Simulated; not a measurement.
Consider the redistribution: `F[SiH2]C[SiH](F)F` + `C[SiH](F)[O][AlH2]` → `C[SiH](F)[SiH2]F` + `F[SiH](F)C[O][AlH2]`.

Calculated with an electronic-structure code (gas phase, PBE0-D4/def2-TZVP geometries, no zero-point term in ΔE). CCSD(T)/CBS adds triple-zeta CCSD(T) − MP2 to the extrapolated MP2 energy (def2 sets, frozen cores). DFT in def2-TZVPP. B3LYP here is the variant with VWN-RPA as its local correlation; programs differ in this. Each species was taken in one conformer, which may not be the lowest.

CCSD(T)/CBS gives +3.09 eV.

(1) Another level gave +2.94 eV. Which?
A. r2SCAN-D4/def2-TZVPP
B. B3LYP/def2-TZVPP
C. SCS-MP2/def2-TZVPP
D. ωB97X-V/def2-TZVPP

Largest T1 diagnostic among the species: 0.013.

## Answers

(1) D. ωB97X-V 2.94, r2SCAN-D4 3.02, SCS-MP2/def2-TZVPP 3.15, B3LYP 2.90 eV.

From PBE to PBE0 (25 % exact exchange), in def2-TZVPP and without D4, ΔE moves by +0.17 eV.

CCSD(T)/CBS has its own doubt, a few kJ/mol and more with outer-core shells, so smaller differences from it don't rank the levels.

Wall times of runs on species here (11 atoms): PBE0-D4/def2-TZVPP single point (4 runs), 2.4 to 3.8 s each; CCSD(T)/def2-TZVPP single point (4 runs), 2 to 5.3 min each. They ran on 4 threads of various Arm Neoverse and Intel Xeon processors. The hosts were shared, so the times are rough. The program was a development build.
